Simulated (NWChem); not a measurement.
```tsv
	SMILES	formula	geometry optimised at
A	CC(C)(C)Cl	C4H9Cl	PBE0/def2-SVP
B	[Pb]=[S]	PbS, singlet	PBE0-D3(BJ)/def2-TZVP
C	[SiH3]C=C=CF	C3H5FSi	B3LYP/6-31G* (spherical d)
D	C1=CCCC=CCC1	C8H12	PBE0/def2-SVP
```

Q: Rank by dipole moment, lowest first, as NWChem gives it at BLYP/def2-SVP; def2 core potentials past Kr. Flexible species stand in one conformer each, which need not be the lowest.

A: D (0.00 D), C (1.35 D), A (1.83 D), B (3.09 D)
